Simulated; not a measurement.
The same path of CH6AlNO2Si (12 atoms, charge 0, multiplicity 1) was run twice with different band settings. Lost on the way: C4–O5, C4–H9. Made: O5–H9.

The calculation used RKS PBE-D4/6-31G* in the program.

Relaxed end points:

```xyz
12
Properties=species:S:1:pos:R:3
O 0.760 2.399 1.738
Al 0.421 0.961 0.843
N -0.759 0.758 -0.511
C -0.889 -0.551 -1.151
O -0.272 -1.603 -0.415
Si 1.050 -1.343 0.629
H 0.281 3.225 1.552
H -1.374 1.451 -0.941
H -1.959 -0.827 -1.251
H -0.447 -0.536 -2.173
H 2.366 -1.665 -0.040
H 0.897 -2.323 1.756
```

```xyz
12
Properties=species:S:1:pos:R:3
O 0.726 2.316 1.048
Al 0.006 0.898 0.356
N -1.574 1.264 -0.556
C -1.049 1.239 -1.770
O -0.292 -2.228 -0.566
Si 0.650 -1.438 0.597
H 1.650 2.268 1.354
H -2.558 1.536 -0.480
H -0.108 -3.183 -0.652
H 0.078 0.902 -1.638
H 2.130 -1.640 0.355
H 0.418 -1.990 1.986
```

Common settings: climbing image yes; spring 5.0 eV/Å²; optimiser quadratic models (default); start path through a guess of the saddle point; force threshold 0.03 eV/Å; iteration limit 60; end points relaxed.

| run | movable images |
| --- | --- |
| 1 | 5 |
| 2 | 3 |

Problem. What does each run give, and how far can it be trusted?

Solution. Run 1: converged after 36 iterations, highest image 2.247 eV above the first end. Neighbouring images differ by up to 2.0 eV, so the band resolves the path poorly. A vibrational analysis at the climbing image gives one clearly imaginary mode, 884i cm⁻¹: a first-order saddle point.
Run 2: converged after 25 iterations, highest image 2.247 eV above the first end. A structure lower than the last end lies on the path between it and the top, so the climb from that side starts below the end, which may itself be a saddle point or a shallow side well. Neighbouring images differ by up to 2.1 eV, so the band resolves the path poorly. Another band between the same ends (5 images) ends at a top of the same energy, where a vibrational analysis finds 1 clearly imaginary mode. So few images can step over the top or miss a turn of the path.
The orbitals stay closed-shell, which can raise the energy where a bond breaks towards radicals; this wasn't checked here.

Wall time of the runs: PBE-D4/6-31G* relaxation (2 runs, 12 atoms), 85 to 92 s each; PBE-D4/6-31G* vibrational analysis, 2.1 min; PBE-D4/6-31G* path search (2 runs, 12 atoms), 3.5 to 8.6 min each. They ran on 2 threads of Intel Xeon Platinum 8259CL (Skylake/Cascade Lake). Launch command: `dft run input.yaml --threads 2 --pin off --max-ram 3072MiB --backend cpu --events-out ev --progress --plain --runs-dir out`. This isn't a like-for-like benchmark. The hosts were shared with other jobs. The program was a development build.
